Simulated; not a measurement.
Reactions of CHCl2NSn, SMILES `N#[C][SnH]([Cl])[Cl]`.

Program: an electronic-structure code. Geometries: PBE0-D4/def2-TZVP. ΔE: electronic, gas phase. CCSD(T)/CBS adds triple-zeta CCSD(T) − MP2 to the extrapolated MP2 energy (def2 sets, frozen cores). This one scheme is used for every species, atoms too. For atomizations the MP2-based limit and the directly extrapolated one differ by several kJ/mol either way, and by 10 to 25 for some Ge, Se and Sn compounds, so smaller differences from it don't rank the levels. DFT in def2-TZVPP. No spin–orbit coupling; open shells (•) take unrestricted orbitals. Spin–orbit coupling would lower the free atoms: a little for C, Cl; strongly for Sn. def2 core potentials past Kr. Bonds to Se, Sn are less sure, by a few kJ/mol each and by 10 to 20 or more in all where they break to atoms, as the def2 sets lack core-valence functions. Scalar relativity is left out up to krypton. One conformer a species, not always the lowest.

```tsv
reaction	CCSD(T)/CBS(def2) (eV)
`N#[C][SnH]([Cl])[Cl]` + H₂ → `N#[C][SnH2][Cl]` + HCl	?
`N#[C][SnH]([Cl])[Cl]` → Cl• + `N#[C][SnH][Cl]`•	4.04
`N#[C][SnH]([Cl])[Cl]` + H₂ → `[Cl][SnH2][Cl]` + `C#N`	-0.08
`N#[C][SnH]([Cl])[Cl]` → H• + `N#[C][Sn]([Cl])[Cl]`•	?
`N#[C][SnH]([Cl])[Cl]` → C• + 2 Cl• + H• + N• + Sn•	21.44
`N#[C][SnH]([Cl])[Cl]` + `C[SeH]` → `C[Se][SnH]([Cl])[Cl]` + `C#N`	-0.85
```

Q: Fill in the missing values. (An estimate is asked.)

A: the program gave: `N#[C][SnH]([Cl])[Cl]` + H₂ → `N#[C][SnH2][Cl]` + HCl: +0.66 eV; `N#[C][SnH]([Cl])[Cl]` → H• + `N#[C][Sn]([Cl])[Cl]`•: +3.41 eV.

Largest T1 diagnostic: 0.016, for `N#[C][SnH][Cl]`•.

Wall times of runs on species here (2 to 9 atoms): PBE0-D4/def2-TZVPP single point (10 runs), 0.05 to 27 s each on 2 to 4 threads; PBE0-D4/def2-TZVP vibrational analysis (10 runs), 0.15 s to 8.2 min each on 2 to 4 threads, plus one NVIDIA H100 GPU for one of the runs. They ran on various AMD EPYC and Arm Neoverse processors (where recorded). Some hosts and some GPUs were shared with other jobs. The program was a development build.
